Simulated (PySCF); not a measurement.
# Radial density of Rn⁴⁶⁺ (radon, charge +46)

revPBE, [Kr] 4d4, high-spin 5D determinant. Computed with PySCF 2.14 in an even-tempered Gaussian basis (17 s from 5.6 bohr⁻², ratio 2.5; 12 p from 7.3 bohr⁻², ratio 2.5; 8 d from 7.3 bohr⁻², ratio 2.5; 4 f from 32 bohr⁻², ratio 2.7; 3 g from 47 bohr⁻², ratio 2.7), with the non-relativistic Hamiltonian (point nucleus).

```
r (bohr)  4πr²ρ (e/bohr)  4πr²(ρα − ρβ)
0.000355          0.6827         0.0000
0.000597           1.853         0.0000
 0.00100           4.888         0.0000
 0.00169           12.29        -0.0001
 0.00284           28.53        -0.0002
 0.00478           57.96        -0.0004
 0.00804           94.57        -0.0004
  0.0135           111.5         0.0044
  0.0227           103.1         0.0739
  0.0382           135.7         0.7202
  0.0643           149.1         3.7729
   0.108           132.9         5.9506
   0.182           104.8         0.0358
   0.306           53.30        15.0903
   0.515           14.35         4.0062
   0.866         0.09701         0.0331
```

A non-relativistic calculation at this Z misses sizeable relativistic shifts. Spin-orbit coupling is strong in this species (close to jj coupling), so the high-spin LS determinant is a model state, not a physical level.
